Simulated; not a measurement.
An input meant for Al₂N₂ (charge 0, singlet; scaled by 0.92).

```yaml
crystal:
  periodic: [false, false, false]
  atoms:
    - {symbol: Al, position_ang: [1.408589, -0.829977, -0.624083]}
    - {symbol: Al, position_ang: [-1.408522, 0.830093, 0.624094]}
    - {symbol: N, position_ang: [0.341925, 0.329349, 0.333687]}
    - {symbol: N, position_ang: [-0.342002, -0.329465, -0.333698]}
basis:
  gaussian: {orbitals: cc-pVTZ-DK, final_grid: {core_spheres: 5, valence_spheres: 4, degree: 11}}
magnetization: {spin_polarized: true, initial_magnetization: 4}
hamiltonian: {xc: {name: PBE0}, dispersion: d3bj}
```

```sh
$ dft run in.yaml --threads 4 --pin off --events-out ev --progress --plain --max-ram 3916MiB
```

Output, abridged:

```
Functional definition: PBE0
930 factors; their error is unknown
mean field evaluation 1: about -16169.7591 eV, gradient 5.5e1 eV
mean field evaluation 2: about -16053.1430 eV, gradient 1.4e2 eV
mean field evaluation 4: about -16183.6996 eV, gradient 4.1e0 eV
mean field evaluation 8: about -16183.9305 eV, gradient 7.4e-2 eV
mean field evaluation 16: about -16183.9305 eV, gradient 8.6e-4 eV
mean field evaluation 32: about -16184.7340 eV, gradient 1.3e-5 eV
mean field evaluation 64: about -16184.2688 eV, gradient 3.8e-6 eV
mean field evaluation 96: about -16183.9652 eV, gradient 8.6e-1 eV
mean field -16184.73403290 eV, -594.7780053025 hartree, gradient 2.3e-5 eV, S^2 6.007196; 14 other end points of the search recorded, 0 dependent functions left out
reference -16184.73407043 eV, -594.7780066814 hartree; 22, 18 occupied and 106, 110 virtual orbitals, 930 factors
Total energy: -16184.82926360 eV, -594.7815049661 hartree
Relativity: scalar
```

Q: What is wrong with this run?

A: The spin is set far too high (4 unpaired electrons typed, 0 in the singlet as meant). Self-consistency was reached. The result belongs to that input, not to the species as meant.

Run time: the run behind this (4 atoms in its input) took 8 s of wall time on 4 threads of Intel Xeon Platinum 8581C. The host was shared with other jobs. The program was a development build.
